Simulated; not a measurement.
Compare A (`CC#[N+][AlH3-]`) with its isomer B (`C[CH]1[NH][AlH]1`).

Calculated with an electronic-structure code (gas phase, PBE0-D4/def2-TZVP geometries, no zero-point term in ΔE). CBS: MP2 limit from def2 TZ/QZ plus the TZ coupled-cluster correction, frozen cores. DFT in def2-TZVPP. B3LYP here is the variant with VWN-RPA as its local correlation; programs differ in this.

Task: Which is lower in electronic energy at CCSD(T)/CBS, and by how much? (An estimate is asked.)

Result: The calculation gave: A, by 16.2 kcal/mol.

Task: Give E(B) − E(A) in kcal/mol with PBE-D4, CCSD(T)/def2-SVP, B3LYP-D4, CCSD/def2-TZVPP, B3LYP, MP2/def2-TZVPP, ωB97M-V. (Best estimate.)

Result: The calculation gave: PBE-D4 11.9, CCSD(T)/def2-SVP 23.9, B3LYP-D4 18.7, CCSD/def2-TZVPP 19.9, B3LYP 19.5, MP2/def2-TZVPP 17.4, ωB97M-V 15.7. None reverses the order clearly.

Task: Does the order hold for the free energy at 298.15 K (harmonic terms from PBE0-D4)? (Estimate.)

Result: the program gave: Yes: G(B) − G(A) = +23.3 kcal/mol. Modes under 60 cm⁻¹, often nearly free rotors, make the harmonic entropy too high.

Largest T1 diagnostic: 0.014.

Leaving LDA and LC-ωPBE aside and taking each functional with its dispersion term where it has one, the values, not all of them listed here, spread over 10.3 kcal/mol, from HSE06-D4 to B97M-V. LDA lies −9.3 kcal/mol from PBE without D4. In def2-TZVPP, CCSD(T) changes the Hartree–Fock value by −12.9 kcal/mol (the triples alone add −1.0 kcal/mol) and MP2 changes it by −14.5 kcal/mol.

Wall-clock times of runs on species here (10 atoms): LC-wPBE/def2-TZVPP single point, 1.9 s; CCSD(T)/def2-SVP single point (2 runs), 2.2 to 3.5 s each; wB97M-V/def2-TZVPP single point (2 runs), 7 to 10 s each; PBE0-D4/def2-TZVP vibrational analysis (2 runs), 91 s to 1.7 min each. They ran on 2 threads of AMD EPYC 7R13 or Intel Xeon Platinum 8581C. The hosts were shared with other jobs. The program was a development build.
